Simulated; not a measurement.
`CCO[SiH2]P` + `C[SiH](F)[SeH]` → `P[SiH2][SeH]` + `CCO[SiH](C)F`  (redistribution)

Program: an electronic-structure code. Geometries: PBE0-D4/def2-TZVP. ΔE: electronic, gas phase. CCSD(T)/CBS is the MP2 limit (def2-TZVPP, def2-QZVPP) plus CCSD(T) − MP2 in def2-TZVPP, frozen cores. Functionals use def2-TZVPP. B3LYP here is the variant with VWN-RPA as its local correlation; programs differ in this. For Se outer-core shells are correlated without core-valence functions, which leaves a few kJ/mol of doubt a bond. Scalar relativity is left out up to krypton. Each species was taken in one conformer, which may not be the lowest.

| level | ΔE (kJ/mol) | difference from CCSD(T)/CBS |
| --- | --- | --- |
| PBE-D4 | -19.3 | 2.0 |
| r2SCAN-D4 | -20.4 | 0.9 |
| PBE0-D4 | -21.3 | 0.0 |
| B3LYP-D4 | -21.0 | 0.3 |
| ωB97M-V | -20.2 | 1.1 |
| PBE | -18.2 | 3.1 |
| r2SCAN | -20.2 | 1.1 |
| HF/def2-TZVPP | -22.4 | -1.1 |
| MP2/def2-TZVPP | -20.8 | 0.5 |
| CCSD/def2-TZVPP | -21.5 | -0.2 |
| CCSD(T)/CBS | -21.3 | 0 |

Largest T1 diagnostic among the species: 0.012.

CCSD(T)/CBS has its own doubt, a few kJ/mol and more with outer-core shells, so smaller differences from it don't rank the levels.

Wall-clock times of runs on species here: PBE0-D4/def2-TZVP vibrational analysis (2 runs), 1.9 to 2.6 min each. They ran on 2 to 4 threads of Arm Neoverse V1 or Arm Neoverse V2. Shared hosts; development build.
